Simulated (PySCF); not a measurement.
PySCF input file for ClSi, SMILES [Si]Cl (connectivity only; charge and spin as stated), neutral, multiplicity 2, M06-2X/def2-TZVPD. Geometry optimised at B3LYP-D3(BJ)/def2-TZVPD.

```python
import numpy as np
from pyscf import gto, scf, dft, lo
from pyscf.data import radii
from pyscf.prop.polarizability import uks as pol

mol = gto.M(
    atom='''
    Si    0.00000000    0.00000000   -1.14316510
    Cl    0.00000000    0.00000000    0.94143009
    ''',
    basis='def2-TZVPD',
    charge=0,
    spin=1,
    max_memory=1600,
    verbose=4,
)
mf = dft.UKS(mol, xc='m06-2x').density_fit(auxbasis='def2-universal-jkfit')
mf.grids.level = 4
mf.conv_tol = 1e-10
mf.max_cycle = 100
mf.kernel()
fine, coarse = mf.grids, dft.Grids(mol).set(level=1).build(with_non0tab=True)
for _ in range(3):  # follow internal instabilities
    mf.grids = coarse
    mo, _, stable, _ = mf.stability(return_status=True, nroots=4)
    mf.grids = fine
    if stable:
        break
    mf.kernel(mf.make_rdm1(mo, mf.mo_occ))
mf.analyze()

# [left out here: the lines that compute and print the populations, bond orders and multipoles]
```

It prints:

```
PySCF version 2.14.0

[INPUT] verbose = 4
[INPUT] num. atoms = 2
[INPUT] num. electrons = 31
[INPUT] charge = 0
[INPUT] spin (= nelec alpha-beta = 2S) = 1
[INPUT] symmetry False subgroup None
[INPUT] Mole.unit = angstrom
[INPUT] Symbol           X                Y                Z      unit          X                Y                Z       unit  Magmom
[INPUT]  1 Si     0.000000000000   0.000000000000  -1.143165100000 AA    0.000000000000   0.000000000000  -2.160268954161 Bohr   0.0
[INPUT]  2 Cl     0.000000000000   0.000000000000   0.941430090000 AA    0.000000000000   0.000000000000   1.779045035525 Bohr   0.0

nuclear repulsion = 60.416610766026
number of shells = 31
number of NR pGTOs = 141
number of NR cGTOs = 89
basis = def2-TZVPD
ecp = {}


[settings echo left out]
init E= -749.632289731306

WARN: alpha nocc = 16  HOMO -0.0981758482128452 >= LUMO -0.09817584821283

  beta  nocc = 15  HOMO = -0.334210830790152  LUMO = -0.0981758482128459

WARN: HOMO -0.0981758482128452 >= LUMO -0.0981758482128459

cycle= 1 E= -749.622037296311  delta_E= 0.0103  |g|= 0.193  |ddm|= 0.814
  alpha nocc = 16  HOMO = -0.236407269425747  LUMO = -0.0876946136449779
  beta  nocc = 15  HOMO = -0.361232734469165  LUMO = -0.105998316088657
  HOMO = -0.236407269426  LUMO = -0.105998316089  gap/eV = 3.54861
cycle= 2 E= -749.622635630784  delta_E= -0.000598  |g|= 0.217  |ddm|= 0.438
  alpha nocc = 16  HOMO = -0.219048713288434  LUMO = -0.0631421745493657
  beta  nocc = 15  HOMO = -0.36888926558035  LUMO = -0.080705566877889
  HOMO = -0.219048713288  LUMO = -0.0807055668779  gap/eV = 3.76451
cycle= 3 E= -749.649356521891  delta_E= -0.0267  |g|= 0.0157  |ddm|= 0.198
  alpha nocc = 16  HOMO = -0.217005151017915  LUMO = -0.0563115584847128
  beta  nocc = 15  HOMO = -0.362626342559814  LUMO = -0.0739745308160356
  HOMO = -0.217005151018  LUMO = -0.073974530816  gap/eV = 3.89206
cycle= 4 E= -749.649550314984  delta_E= -0.000194  |g|= 0.00537  |ddm|= 0.0308
  alpha nocc = 16  HOMO = -0.218460669660715  LUMO = -0.0547726135464524
  beta  nocc = 15  HOMO = -0.362550555177428  LUMO = -0.0733429896894849
  HOMO = -0.218460669661  LUMO = -0.0733429896895  gap/eV = 3.94885
cycle= 5 E= -749.649593956503  delta_E= -4.36e-05  |g|= 0.00191  |ddm|= 0.013
  alpha nocc = 16  HOMO = -0.218718863515939  LUMO = -0.0543097454712482
  beta  nocc = 15  HOMO = -0.362417368247094  LUMO = -0.0732328981734431
  HOMO = -0.218718863516  LUMO = -0.0732328981734  gap/eV = 3.95887
cycle= 6 E= -749.649600378017  delta_E= -6.42e-06  |g|= 0.000721  |ddm|= 0.00502
  alpha nocc = 16  HOMO = -0.218838975499327  LUMO = -0.0542484054555887
  beta  nocc = 15  HOMO = -0.362493282873213  LUMO = -0.0732565368792879
  HOMO = -0.218838975499  LUMO = -0.0732565368793  gap/eV = 3.96150
cycle= 7 E= -749.649601329288  delta_E= -9.51e-07  |g|= 0.000266  |ddm|= 0.00168
  alpha nocc = 16  HOMO = -0.218800487197882  LUMO = -0.0542127955175598
  beta  nocc = 15  HOMO = -0.362481647855343  LUMO = -0.0732018441154202
  HOMO = -0.218800487198  LUMO = -0.0732018441154  gap/eV = 3.96194
cycle= 8 E= -749.649601462272  delta_E= -1.33e-07  |g|= 8.04e-05  |ddm|= 0.000576
  alpha nocc = 16  HOMO = -0.218807677426909  LUMO = -0.0542229414022672
  beta  nocc = 15  HOMO = -0.362503432176258  LUMO = -0.0731985983743788
  HOMO = -0.218807677427  LUMO = -0.0731985983744  gap/eV = 3.96222
cycle= 9 E= -749.649601481837  delta_E= -1.96e-08  |g|= 1.95e-05  |ddm|= 0.000269
  alpha nocc = 16  HOMO = -0.218807088668441  LUMO = -0.0542226027838761
  beta  nocc = 15  HOMO = -0.36250587585242  LUMO = -0.0731959644108182
  HOMO = -0.218807088668  LUMO = -0.0731959644108  gap/eV = 3.96228
cycle= 10 E= -749.649601483219  delta_E= -1.38e-09  |g|= 5.17e-06  |ddm|= 7.25e-05
  alpha nocc = 16  HOMO = -0.218806672355246  LUMO = -0.0542223767313361
  beta  nocc = 15  HOMO = -0.362505204619101  LUMO = -0.0731948502624581
  HOMO = -0.218806672355  LUMO = -0.0731948502625  gap/eV = 3.96230
cycle= 11 E= -749.649601483356  delta_E= -1.37e-10  |g|= 2.34e-06  |ddm|= 2.09e-05
  alpha nocc = 16  HOMO = -0.218806979995271  LUMO = -0.054222456442229
  beta  nocc = 15  HOMO = -0.362505442075257  LUMO = -0.0731949135513172
  HOMO = -0.218806979995  LUMO = -0.0731949135513  gap/eV = 3.96231
cycle= 12 E= -749.649601483415  delta_E= -5.89e-11  |g|= 2.01e-06  |ddm|= 1.42e-05
  alpha nocc = 16  HOMO = -0.218806847101717  LUMO = -0.0542223592938867
  beta  nocc = 15  HOMO = -0.362505279520406  LUMO = -0.0731947765662213
  HOMO = -0.218806847102  LUMO = -0.0731947765662  gap/eV = 3.96231
Extra cycle  E= -749.649601483459  delta_E= -4.37e-11  |g|= 1.98e-06  |ddm|= 1.08e-05
converged SCF energy = -749.649601483459  <S^2> = 0.75402047  2S+1 = 2.0040164
tot grids = 12728
uhf_internal: lowest eigs of H = [0.0004733  0.19045866 0.21972013 0.3097515 ]
<class 'pyscf.df.df_jk.DFUKS'> wavefunction is stable in the internal stability analysis
**** SCF Summaries ****
Total Energy =                        -749.649601483458582
[...]
 ** Mulliken Spin Density (per AO)  **
spin_pop of  0 Si 1s       -0.00000
spin_pop of  0 Si 2s        0.00001
spin_pop of  0 Si 3s        0.01271
spin_pop of  0 Si 4s       -0.00104
spin_pop of  0 Si 5s       -0.00002
spin_pop of  0 Si 6s        0.00002
spin_pop of  0 Si 2px       0.00000
spin_pop of  0 Si 2py       0.00001
spin_pop of  0 Si 2pz      -0.00000
spin_pop of  0 Si 3px       0.27685
spin_pop of  0 Si 3py       0.66565
spin_pop of  0 Si 3pz      -0.00379
spin_pop of  0 Si 4px       0.00074
spin_pop of  0 Si 4py       0.00143
spin_pop of  0 Si 4pz       0.00106
spin_pop of  0 Si 5px       0.00006
spin_pop of  0 Si 5py       0.00012
spin_pop of  0 Si 5pz       0.00001
spin_pop of  0 Si 6px       0.00001
spin_pop of  0 Si 6py       0.00002
spin_pop of  0 Si 6pz      -0.00000
spin_pop of  0 Si 3dxy     -0.00070
spin_pop of  0 Si 3dyz     -0.00018
spin_pop of  0 Si 3dz^2     0.00088
spin_pop of  0 Si 3dxz      0.00023
spin_pop of  0 Si 3dx2-y2   -0.00015
spin_pop of  0 Si 4dxy      0.00000
spin_pop of  0 Si 4dyz      0.00051
spin_pop of  0 Si 4dz^2     0.00001
spin_pop of  0 Si 4dxz      0.00023
spin_pop of  0 Si 4dx2-y2    0.00000
spin_pop of  0 Si 5dxy      0.00001
spin_pop of  0 Si 5dyz      0.00045
spin_pop of  0 Si 5dz^2     0.00004
spin_pop of  0 Si 5dxz      0.00019
spin_pop of  0 Si 5dx2-y2    0.00000
spin_pop of  0 Si 4f-3     -0.00001
spin_pop of  0 Si 4f-2     -0.00000
spin_pop of  0 Si 4f-1     -0.00005
spin_pop of  0 Si 4f+0     -0.00005
spin_pop of  0 Si 4f+1      0.00000
spin_pop of  0 Si 4f+2     -0.00000
spin_pop of  0 Si 4f+3      0.00003
spin_pop of  1 Cl 1s       -0.00000
spin_pop of  1 Cl 2s        0.00000
spin_pop of  1 Cl 3s        0.00103
spin_pop of  1 Cl 4s       -0.00004
spin_pop of  1 Cl 5s       -0.00004
spin_pop of  1 Cl 6s       -0.00002
spin_pop of  1 Cl 2px       0.00000
spin_pop of  1 Cl 2py       0.00000
spin_pop of  1 Cl 2pz      -0.00000
spin_pop of  1 Cl 3px       0.01041
spin_pop of  1 Cl 3py       0.03914
spin_pop of  1 Cl 3pz      -0.00992
spin_pop of  1 Cl 4px       0.00039
spin_pop of  1 Cl 4py       0.00098
spin_pop of  1 Cl 4pz      -0.00001
spin_pop of  1 Cl 5px       0.00007
spin_pop of  1 Cl 5py       0.00012
spin_pop of  1 Cl 5pz      -0.00002
spin_pop of  1 Cl 6px       0.00009
spin_pop of  1 Cl 6py       0.00018
spin_pop of  1 Cl 6pz      -0.00004
spin_pop of  1 Cl 7px       0.00003
spin_pop of  1 Cl 7py       0.00007
spin_pop of  1 Cl 7pz      -0.00001
spin_pop of  1 Cl 3dxy     -0.00001
spin_pop of  1 Cl 3dyz      0.00140
spin_pop of  1 Cl 3dz^2     0.00001
spin_pop of  1 Cl 3dxz      0.00062
spin_pop of  1 Cl 3dx2-y2   -0.00000
spin_pop of  1 Cl 4dxy     -0.00001
spin_pop of  1 Cl 4dyz     -0.00002
spin_pop of  1 Cl 4dz^2     0.00004
spin_pop of  1 Cl 4dxz     -0.00001
spin_pop of  1 Cl 4dx2-y2   -0.00000
spin_pop of  1 Cl 5dxy     -0.00000
spin_pop of  1 Cl 5dyz      0.00018
spin_pop of  1 Cl 5dz^2     0.00005
spin_pop of  1 Cl 5dxz      0.00008
spin_pop of  1 Cl 5dx2-y2   -0.00000
spin_pop of  1 Cl 4f-3     -0.00000
spin_pop of  1 Cl 4f-2     -0.00000
spin_pop of  1 Cl 4f-1      0.00001
spin_pop of  1 Cl 4f+0     -0.00000
spin_pop of  1 Cl 4f+1      0.00001
spin_pop of  1 Cl 4f+2     -0.00000
spin_pop of  1 Cl 4f+3     -0.00000
 ** Mulliken Spin Density (per atom)  **
spin density of  0 Si =      0.95527
spin density of  1 Cl =      0.04473
 ** Mulliken pop alpha/beta on meta-lowdin orthogonal AOs **
 ** Mulliken pop       alpha | beta **
pop of  0 Si 1s        0.99999 | 0.99999
pop of  0 Si 2s        0.99986 | 0.99985
pop of  0 Si 3s        0.94258 | 0.92986
pop of  0 Si 4s        0.00386 | 0.00490
pop of  0 Si 5s        0.00012 | 0.00013
pop of  0 Si 6s        0.00013 | 0.00011
pop of  0 Si 2px       0.99995 | 0.99995
pop of  0 Si 2py       0.99996 | 0.99996
pop of  0 Si 2pz       0.99996 | 0.99996
pop of  0 Si 3px       0.34316 | 0.06632
pop of  0 Si 3py       0.72712 | 0.06147
pop of  0 Si 3pz       0.30928 | 0.31307
pop of  0 Si 4px       0.00104 | 0.00030
pop of  0 Si 4py       0.00166 | 0.00023
pop of  0 Si 4pz       0.00425 | 0.00319
pop of  0 Si 5px       0.00008 | 0.00003
pop of  0 Si 5py       0.00014 | 0.00002
pop of  0 Si 5pz       0.00021 | 0.00021
pop of  0 Si 6px       0.00001 | 0.00000
pop of  0 Si 6py       0.00002 | 0.00000
pop of  0 Si 6pz       0.00001 | 0.00001
pop of  0 Si 3dxy      0.00005 | 0.00075
pop of  0 Si 3dyz      0.00371 | 0.00388
pop of  0 Si 3dz^2     0.00673 | 0.00585
pop of  0 Si 3dxz      0.00432 | 0.00409
pop of  0 Si 3dx2-y2    0.00001 | 0.00016
pop of  0 Si 4dxy      0.00003 | 0.00002
pop of  0 Si 4dyz      0.00056 | 0.00005
pop of  0 Si 4dz^2     0.00023 | 0.00022
pop of  0 Si 4dxz      0.00030 | 0.00006
pop of  0 Si 4dx2-y2    0.00001 | 0.00000
pop of  0 Si 5dxy      0.00001 | 0.00000
pop of  0 Si 5dyz      0.00046 | 0.00001
pop of  0 Si 5dz^2     0.00024 | 0.00020
pop of  0 Si 5dxz      0.00021 | 0.00002
pop of  0 Si 5dx2-y2    0.00000 | 0.00000
pop of  0 Si 4f-3      0.00000 | 0.00001
pop of  0 Si 4f-2      0.00001 | 0.00001
pop of  0 Si 4f-1      0.00038 | 0.00043
pop of  0 Si 4f+0      0.00028 | 0.00033
pop of  0 Si 4f+1      0.00042 | 0.00042
pop of  0 Si 4f+2      0.00000 | 0.00000
pop of  0 Si 4f+3      0.00004 | 0.00001
pop of  1 Cl 1s        0.99999 | 0.99999
pop of  1 Cl 2s        0.99988 | 0.99988
pop of  1 Cl 3s        0.93160 | 0.93057
pop of  1 Cl 4s        0.00100 | 0.00104
pop of  1 Cl 5s        0.00087 | 0.00091
pop of  1 Cl 6s        0.00036 | 0.00037
pop of  1 Cl 2px       0.99999 | 0.99999
pop of  1 Cl 2py       0.99999 | 0.99999
pop of  1 Cl 2pz       0.99999 | 0.99999
pop of  1 Cl 3px       0.93630 | 0.92590
pop of  1 Cl 3py       0.97030 | 0.93115
pop of  1 Cl 3pz       0.79006 | 0.79998
pop of  1 Cl 4px       0.00041 | 0.00002
pop of  1 Cl 4py       0.00100 | 0.00002
pop of  1 Cl 4pz       0.00119 | 0.00120
pop of  1 Cl 5px       0.00017 | 0.00011
pop of  1 Cl 5py       0.00021 | 0.00009
pop of  1 Cl 5pz       0.00051 | 0.00052
pop of  1 Cl 6px       0.00023 | 0.00015
pop of  1 Cl 6py       0.00031 | 0.00014
pop of  1 Cl 6pz       0.00003 | 0.00007
pop of  1 Cl 7px       0.00008 | 0.00005
pop of  1 Cl 7py       0.00011 | 0.00005
pop of  1 Cl 7pz       0.00001 | 0.00002
pop of  1 Cl 3dxy      0.00001 | 0.00001
pop of  1 Cl 3dyz      0.00354 | 0.00215
pop of  1 Cl 3dz^2     0.00571 | 0.00570
pop of  1 Cl 3dxz      0.00286 | 0.00224
pop of  1 Cl 3dx2-y2    0.00000 | 0.00000
pop of  1 Cl 4dxy      0.00000 | 0.00001
pop of  1 Cl 4dyz      0.00016 | 0.00018
pop of  1 Cl 4dz^2     0.00037 | 0.00033
pop of  1 Cl 4dxz      0.00019 | 0.00020
pop of  1 Cl 4dx2-y2    0.00000 | 0.00000
pop of  1 Cl 5dxy      0.00000 | 0.00001
pop of  1 Cl 5dyz      0.00018 | 0.00000
pop of  1 Cl 5dz^2     0.00009 | 0.00004
pop of  1 Cl 5dxz      0.00008 | 0.00000
pop of  1 Cl 5dx2-y2    0.00000 | 0.00000
pop of  1 Cl 4f-3      0.00000 | 0.00000
pop of  1 Cl 4f-2      0.00000 | 0.00000
pop of  1 Cl 4f-1      0.00016 | 0.00016
pop of  1 Cl 4f+0      0.00049 | 0.00049
pop of  1 Cl 4f+1      0.00016 | 0.00015
pop of  1 Cl 4f+2      0.00000 | 0.00000
pop of  1 Cl 4f+3      0.00000 | 0.00000
In total            16.00000 | 15.00000
 [note: PySCF takes these on meta-Lowdin orbitals]
 ** Mulliken atomic charges   ( Nelec_alpha | Nelec_beta ) **
charge of  0Si =      0.25249  (     7.35139      6.39612 )
charge of  1Cl =     -0.25249  (     8.64861      8.60388 )
Dipole moment(X, Y, Z, Debye):  0.00000,  0.00000, -1.08735
Mulliken charges [ 0.2214 -0.2214] spin [0.961 0.039]
lowdin charges [ 0.1177 -0.1177] spin [0.8387 0.1613]
meta_lowdin charges [ 0.2525 -0.2525] spin [0.9553 0.0447]
bond order Si1-Cl2: Mayer 1.185, Wiberg (Lowdin) 2.803
dipole / D [ 0.      0.     -1.0873] traceless quadrupole (Buckingham) / D A [[ 1.2832  2.7671 -0.    ]
 [ 2.7671 -1.2781 -0.    ]
 [-0.     -0.     -0.005 ]]
ESP charges [ 0.1133 -0.1133]
Isotropic polarizability 47.8563134604
Polarizability anisotropy 16.1561748747
```

The calculation finished and met its thresholds. SiCl is a ²Π radical, and this UKS solution puts the unpaired electron in one of the two degenerate π* orbitals, at an arbitrary angle about the bond. The density is therefore not cylindrically symmetric, and the xx, yy and xy components of the quadrupole and the px/py split of the populations depend on that angle. So does the printed polarizability anisotropy (bohr³), which uses only the diagonal elements of the tensor and leaves out α_xy = −3.56 bohr³.

Cost: very roughly 70 core-seconds.
